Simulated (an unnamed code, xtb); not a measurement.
# Relative energy of two structures of Al2F4H2

Structure X is a singlet given by its coordinates and structure Y is a singlet given by its coordinates. Both are isolated molecules in the gas phase, relaxed with PBE0-D4/def2-SVP.

X (Å):

```xyz
8

Al   -2.0538    0.3393    0.2113
Al   -0.4755   -1.9118   -0.3659
F    -3.5103    0.3293   -0.5797
F    -1.7509   -1.3587    0.8256
F     0.9812   -1.9018    0.4249
F    -0.7783   -0.2138   -0.9803
H    -1.5752    1.4618    1.1806
H    -0.9541   -3.0342   -1.3354
```

Close contacts (Å): Al1–F3 1.66, Al1–F4 1.83, Al1–F6 1.83, Al2–F4 1.83, Al2–F5 1.66, Al2–F6 1.83, Al1–H7 1.56, Al2–H8 1.56.

Y (Å):

```xyz
8

Al   -0.6540    1.2313   -0.7245
Al   -1.9278   -0.9136    0.2618
F     0.9811    1.1760   -0.9296
F    -1.5620    2.5514   -1.1203
F    -1.1360    0.6105    0.9042
F    -0.9116   -2.1911    0.5513
H    -1.4189   -0.1925   -1.2718
H    -3.4781   -0.9492    0.4437
```

Close contacts (Å): Al1–Al2 2.68, Al1–F3 1.65, Al1–F4 1.65, Al1–F5 1.81, Al2–F5 1.83, Al2–F6 1.66, Al1–H7 1.71, Al2–H7 1.77, Al2–H8 1.56.

Energies in hartree; the thermal terms are from PBE0-D4/def2-SVP harmonic frequencies (ideal gas, rigid rotor, one conformer each, 298.15 K, 1 atm) and include the zero-point energy:

|  | X | Y |
| --- | --- | --- |
| E, CCSD(T)/def2-SVP | −883.562545 | −883.536246 |
| E, MP2/def2-SVP | −883.529305 | −883.503281 |
| E, MP2/def2-TZVPP | −884.497057 | −884.478979 |
| zero-point energy | 0.026930 | 0.027724 |
| H(298 K) − E | 0.035562 | 0.036545 |
| G(298 K) − E | −0.004864 | −0.005578 |

**Question.** Correct the CCSD(T) difference for the basis set by the MP2 change, then work out ΔE, ΔE₀, ΔH and ΔG for X → Y in kJ/mol (1 Eh = 2625.50 kJ/mol) and the equilibrium ratio [Y]/[X].

**Answer.** 1. Differences Y − X: CCSD(T) +0.026299, MP2 in the small set +0.026024, MP2 in the large set +0.018078 Eh.
2. ΔE = +0.026299 + (+0.018078 − (+0.026024)) = +0.018353 Eh = +48.19 kJ/mol.
3. ΔE₀ = ΔE + ΔZPE = +0.018353 + (+0.000794) Eh = +50.27 kJ/mol.
4. ΔH = ΔE + (+0.000983) Eh = +50.77 kJ/mol.
5. ΔG = ΔE + (−0.000714) Eh = +46.31 kJ/mol, so ΔS = (ΔH − ΔG)/T = +14.9 J/(mol K).
6. kT = 0.9442 mEh, so K = [Y]/[X] = exp(−ΔG/kT) = exp(−18.68) ≈ 7.7 × 10^−9.

Structure X is favoured at this temperature. An error of 4 kJ/mol in ΔG would change K by a factor of 5. The basis-set step is large, which makes the value less sure. Mirror images and further conformers aren't counted.

Other levels gave ΔE = +66.4 (PBE0-D4/def2-SVP); +78.6 (HF/def2-SVP); +68.3 (MP2/def2-SVP); +69.0 (CCSD(T)/def2-SVP) kJ/mol. The correlated steps freeze 14 core orbitals. Programs: unnamed code.

The unnamed code was a development build.
